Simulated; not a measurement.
Energy difference R1 + R2 → P1, each structure at its B3LYP-D3(BJ)/def2-TZVP stationary point, reached from a drawn start (curvature not checked).
R1, FH5OSi (SMILES F[SiH3].O) (charge 0, multiplicity 1):
```xyz
8

Si    -0.01990    -0.05615     1.08071
F      0.08057    -0.12479     2.69350
H      1.37379    -0.03933     0.59333
H     -0.73947     1.19224     0.77034
H     -0.74750    -1.26822     0.66482
O     -0.25680     0.06900    -1.66189
H      0.11399     0.87945    -2.02764
H      0.19531    -0.65220    -2.11306
```
P1, FH7O2Si (SMILES F[SiH3].O.O) (charge 0, multiplicity 1):
```xyz
11

Si    -0.0263    -0.7061     1.5411
F      0.0148    -0.4785     3.1473
H      1.3581    -1.0614     1.1796
H     -0.4449     0.6106     1.0121
H     -1.0121    -1.7752     1.3263
O     -0.1281    -0.9829    -1.0569
H     -0.0079    -0.0836    -1.4161
H      0.5890    -1.5153    -1.4152
O      0.1407     1.7505    -1.5946
H      0.0785     2.0182    -0.6693
H     -0.5617     2.2236    -2.0541
```
R2: H2O (SMILES O), charge 0, multiplicity 1.

P less R. No zero-point or thermal terms. One arrangement of each flexible species, with no search for the lowest. No counterpoise correction.

Correlated levels freeze the cores.

Programs: an electronic-structure code with Gaussian orbitals. Each number belongs to the level named beside it.

Total energies in hartree:

```tsv
structure	PBE/def2-TZVPPD	PBE0/def2-TZVPPD	CCSD(T)/aug-cc-pV(T+d)Z
R1	-467.375951	-467.408198	-467.007991
P1	-543.770662	-543.802156	-543.361690
R2	-76.383563	-76.383289	-76.342293
```

Problem. Work out the reaction energy at each level in meV (1 hartree = 27211.38625 meV), and say how far PBE/def2-TZVPPD lies from CCSD(T)/aug-cc-pV(T+d)Z.

Solution. 
- PBE/def2-TZVPPD: (-543.770662) − (-467.375951) − (-76.383563) = -0.011148 hartree = -303.4 meV
- PBE0/def2-TZVPPD: (-543.802156) − (-467.408198) − (-76.383289) = -0.010669 hartree = -290.3 meV
- CCSD(T)/aug-cc-pV(T+d)Z: (-543.361690) − (-467.007991) − (-76.342293) = -0.011406 hartree = -310.4 meV
PBE/def2-TZVPPD less CCSD(T)/aug-cc-pV(T+d)Z: 7.0 meV. CCSD(T)/aug-cc-pV(T+d)Z is the level counted from, the highest shown, and no exact or measured value.
